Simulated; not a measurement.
Species: Hs III. Configuration: [Rn] 5f14 6d5 7s1. Method: Dirac Kohn-Sham, PBEsol, spin-unpolarised, spherical densities, finite nucleus; open shells fill j = l - 1/2 first; Fermi nuclear charge, rms radius 5.97 fm (estimated from 0.836 A^(1/3) + 0.57 fm); computed with a radial shooting solver on a logarithmic mesh with Libxc functionals.

Normalised radial functions P(r) = r R(r) (large component), r in bohr:

r	6p1/2	7s1/2
0.0008781	0.0303	0.0449
0.001209	0.0388	0.0521
0.001665	0.0499	0.0591
0.002293	0.0646	0.0649
0.003158	0.0839	0.0678
0.004349	0.1092	0.0655
0.006037	0.1419	0.0542
0.008314	0.1792	0.0316
0.01145	0.2160	-0.0040
0.01577	0.2384	-0.0481
0.02171	0.2211	-0.0867
0.0299	0.1328	-0.0941
0.04118	-0.0400	-0.0447
0.05671	-0.2430	0.0553
0.0781	-0.3202	0.1325
0.1076	-0.1059	0.0774
0.1481	0.3027	-0.1024
0.204	0.4159	-0.1758
0.2809	-0.0914	0.0384
0.3868	-0.6220	0.2534
0.5327	-0.2661	0.0462
0.7336	0.6919	-0.3373
1.018	1.1461	-0.2673
1.402	0.8178	0.2624
1.931	0.3253	0.7008
2.66	0.0704	0.6935
3.663	0.0072	0.3818
5.044	0.0003	0.1157
6.946	0.0000	0.0165
9.566	0.0000	0.0009

6p1/2: eigenvalue -89.862 eV, 4 radial nodes at r = 0.0386, 0.117, 0.269, 0.585 bohr, <r> = 1.11 bohr, 90 % of the charge inside 1.59 bohr. 7s1/2: eigenvalue -23.557 eV, 6 radial nodes at r = 0.0111, 0.0481, 0.125, 0.270, 0.552, 1.22 bohr, <r> = 2.51 bohr, 90 % of the charge inside 3.58 bohr.

Cost: the run behind this took 0.39 s of wall time on one thread (processor not recorded).
